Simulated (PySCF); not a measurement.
Nuclear quadrupole coupling in `C=C[C@@H]1OC[C@@H]1C(=O)O`

C₆H₈O₃.
Numbering: `[CH2:1]=[CH:2][C@@H:3]1[O:4][CH2:5][C@@H:6]1[C:7](=[O:8])[OH:9]` (hydrogens: H10, H11 on C1; H12 on C2; H13 on C3; H14, H15 on C5; H16 on C6; H17 on O9)

Geometry (GFN2-xTB, Å), atoms numbered from 1 in this order:
```xyz
17
C6H8O3 angstrom
C      2.185   -0.732    0.603
C      1.159   -0.911   -0.207
C      0.353    0.210   -0.783
O      0.805    1.520   -0.441
C     -0.389    1.816    0.280
C     -1.016    0.471   -0.089
C     -1.325   -0.449    1.060
O     -1.037   -0.260    2.209
O     -1.972   -1.545    0.643
H      2.743   -1.558    1.009
H      2.502    0.261    0.873
H      0.820   -1.895   -0.501
H      0.269    0.092   -1.872
H     -0.203    1.927    1.353
H     -0.893    2.703   -0.112
H     -1.861    0.501   -0.775
H     -2.147   -2.140    1.390
```

Field gradients from the PBE0/pcSseg-1 density (PySCF, non-relativistic), principal values in atomic units, ordered |Vxx| ≤ |Vyy| ≤ |Vzz|:

```json
{"atom": "O4", "Vxx": "0.1918", "Vyy": "1.8454", "Vzz": "-2.0372"}
{"atom": "O8", "Vxx": "0.6343", "Vyy": "0.9583", "Vzz": "-1.5926"}
{"atom": "O9", "Vxx": "-0.4473", "Vyy": "-1.1811", "Vzz": "1.6284"}
```

Task: Find the asymmetry η = (Vxx − Vyy)/Vzz and the couplings χ = eQV/h (234.96 MHz × Q in barn × V in au), with Q(17O) = −0.0256 b.

Result: 
| atom | environment | nucleus | η | χzz (MHz) | χxx (MHz) | χyy (MHz) |
| --- | --- | --- | --- | --- | --- | --- |
| O4 | cyclic ether oxygen | 17O | 0.81 | 12.25 | -1.15 | -11.10 |
| O8 | acid carbonyl oxygen | 17O | 0.20 | 9.58 | -3.82 | -5.76 |
| O9 | acid hydroxyl oxygen | 17O | 0.45 | -9.79 | 2.69 | 7.10 |

The tensor is traceless: Vxx + Vyy + Vzz = 0.

Task: What is Vzz at O9 in SI units (1 au = 9.71736 × 10²¹ V/m²)?

Result: 1.6284 au = 15.823 × 10²¹ V/m².

Task: And the gradient at the other heavy atoms, for which no coupling is worked out here?

Result: 
```csv
atom,environment,Vzz (au),η
C1,terminal =CH2 carbon,0.350,0.28
C2,alkene CH carbon,0.278,0.70
C3,sp3 carbon bound to oxygen,0.314,0.60
C5,sp3 carbon bound to oxygen,0.362,0.52
C6,sp3 carbon next to a carbonyl,-0.086,0.62
C7,carboxylic acid carbon,-0.418,0.97
```

Task: What couplings would deuterons (Q(2H) = 0.00286 b) have in place of the hydrogens, at this geometry?

Result: 
```json
{"atom": "H10", "bonded to": "C1", "bond length (Å)": "1.076", "Vzz (au)": "0.3396", "η": "0.04", "χzz (kHz)": "228"}
{"atom": "H11", "bonded to": "C1", "bond length (Å)": "1.077", "Vzz (au)": "0.3331", "η": "0.03", "χzz (kHz)": "224"}
{"atom": "H12", "bonded to": "C2", "bond length (Å)": "1.082", "Vzz (au)": "0.3239", "η": "0.06", "χzz (kHz)": "218"}
{"atom": "H13", "bonded to": "C3", "bond length (Å)": "1.098", "Vzz (au)": "0.2855", "η": "0.04", "χzz (kHz)": "192"}
{"atom": "H14", "bonded to": "C5", "bond length (Å)": "1.094", "Vzz (au)": "0.2869", "η": "0.06", "χzz (kHz)": "193"}
{"atom": "H15", "bonded to": "C5", "bond length (Å)": "1.092", "Vzz (au)": "0.2973", "η": "0.05", "χzz (kHz)": "200"}
{"atom": "H16", "bonded to": "C6", "bond length (Å)": "1.089", "Vzz (au)": "0.3055", "η": "0.04", "χzz (kHz)": "205"}
{"atom": "H17", "bonded to": "O9", "bond length (Å)": "0.971", "Vzz (au)": "0.4321", "η": "0.09", "χzz (kHz)": "290"}
```

One conformer (not necessarily the lowest) at the GFN2-xTB geometry, without solvent, vibrations or thermal averaging. GFN2-xTB bond lengths can be off by several hundredths of an ångström, more for odd bonds, and the gradients follow them. The small basis limits the accuracy of the gradients.

The run behind these numbers computed NMR shieldings as well. Time: 93 s of wall time; peak memory 0.86 GiB. Hardware: one thread of an Intel Xeon at 2.50 GHz, on a shared host.
